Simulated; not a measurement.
All-electron atom: Ac+ in [Rn] 7s2. Calculated with a radial shooting solver on a logarithmic mesh with Libxc functionals: scalar-relativistic Kohn-Sham, LB94 model potential, spin-unpolarised, spherical densities, finite nucleus; Fermi nuclear charge, rms radius 5.6697 fm.

Radial electron density D(r) = 4 pi r^2 rho(r):

```
   r/bohr * D(r) (the largest magnitude, 173, reaches the edge; | marks zero)
 0.002062 |              *
 0.002419 |                 *
 0.002862 |                    *
 0.003358 |                       *
 0.003941 |                           *
 0.004662 |                               *
 0.005471 |                                  *
  0.00642 |                                     *
 0.007534 |                                       *
 0.008913 |                                       *
  0.01046 |                                       *
  0.01227 |                                      *
   0.0144 |                                    *
  0.01704 |                                   *
  0.01999 |                                   *
  0.02346 |                                     *
  0.02754 |                                          *
  0.03257 |                                                *
  0.03822 |                                                    *
  0.04486 |                                                      *
  0.05306 |                                                    *
  0.06227 |                                               *
  0.07307 |                                           *
  0.08575 |                                           *
   0.1014 |                                                *
    0.119 |                                                   *
   0.1397 |                                                 *
   0.1639 |                                         *
   0.1939 |                                 *
   0.2276 |                              *
   0.2671 |                                  *
   0.3159 |                                    *
   0.3707 |                               *
   0.4351 |                       *
   0.5105 |               *
   0.6039 |           *
   0.7087 |          *
   0.8317 |        *
    0.976 |      *
    1.155 |    *
    1.355 |  *
     1.59 |  *
    1.866 | *
    2.207 |*
     2.59 |*
     3.04 *
    3.596 *
     4.22 *
    4.952 *
    5.811 *
    6.874 *
    8.067 *
    9.466 *
```

D(r) has 4 maxima, at r = 0.00913, 0.0445, 0.124, 0.308 bohr, and minima at 0.0182, 0.0785, 0.220 bohr, inside which lie 1.85, 10.91, 30.18 electrons.

The run behind this took 5.1 s of wall time on one thread (processor not recorded).
